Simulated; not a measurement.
Isolated molecules relaxed with PBE0-D4/def2-TZVP; ΔE leaves out vibrations. CCSD(T)/CBS adds triple-zeta CCSD(T) − MP2 to the extrapolated MP2 energy (def2 sets, frozen cores). DFT in def2-TZVPP. One conformer a species, not always the lowest. Close contacts that the SMILES don't draw, and that count in the energies: O···B 1.66 Å in `BC(O)O`.

`CB(O)[SiH3]` + `BC(O)[SiH3]` → `CB([SiH3])[SiH3]` + `BC(O)O`  (redistribution)

```tsv
species	r2SCAN energy (Eh)
`CB(O)[SiH3]`	-431.88370
`BC(O)[SiH3]`	-431.79658
`CB([SiH3])[SiH3]`	-647.25421
`BC(O)O`	-216.34945
```

Work out ΔE.

ΔE = (-647.25421) + (-216.34945) − (-431.88370) − (-431.79658) = 0.07662 Eh = +201.2 kJ/mol. CCSD(T)/CBS gives +208.4 kJ/mol.

Largest T1 diagnostic among the species: 0.013.

From r2SCAN to r2SCAN0 (25 % exact exchange), in def2-TZVPP and without D4, ΔE moves by +5.0 kJ/mol. Leaving LDA and LC-ωPBE aside and taking each functional with its dispersion term where it has one, the values, not all of them listed here, spread over 24.0 kJ/mol, from revPBE-D4 to BHLYP-D4. In def2-TZVPP, CCSD(T) changes the Hartree–Fock value by −19.1 kJ/mol (the triples alone add −3.2 kJ/mol) and MP2 changes it by −11.7 kJ/mol.

Wall times of runs on species here: CCSD(T)/def2-TZVPP single point (4 runs), 6 s to 7.9 min each. They ran on 2 threads of various AMD EPYC, Arm Neoverse and Intel Xeon processors, plus one NVIDIA H100 GPU for one of the runs. Shared hosts and GPUs; development build.
